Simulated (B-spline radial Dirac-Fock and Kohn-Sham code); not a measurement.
Level of theory: Dirac-Fock (average of configuration) total-energy differences with a finite nucleus, the Breit interaction including its frequency dependence, and self-energy and vacuum-polarisation corrections; a radial B-spline solver. Free atoms and ions in their tabulated ground configurations, energies from the vacuum level.

Q: Order these levels by binding energy, lowest first.
A. Xe³⁺ 4d3/2
B. Ge⁺ 3p3/2
C. Pt⁺ 4f7/2
D. Hs⁺ 5f5/2
E. Pt⁺ 4f5/2
F. Fr²⁺ 5d5/2

A: D (62.11 eV), F (79.75 eV), C (86.21 eV), E (89.53 eV), A (103.8 eV), B (142.7 eV).

Values without a named source are computed, but for edge energies of neutral atoms, which are taken from tables.
